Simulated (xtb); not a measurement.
xtb input:

```bash
xtb mol.xyz --gfn 2 --ohess tight --chrg 1 --uhf 0
```
mol.xyz:
```
4

W      0.21538023     0.25961461     0.35060287
O      1.54561063    -0.49673991    -0.48668453
O     -0.71146375    -0.87918581     1.22657828
Cl    -1.08317522     1.13570837    -1.15568239
```

Task: What final total energy does it print?

Result: -14.62248 Eh (GFN2-xTB).
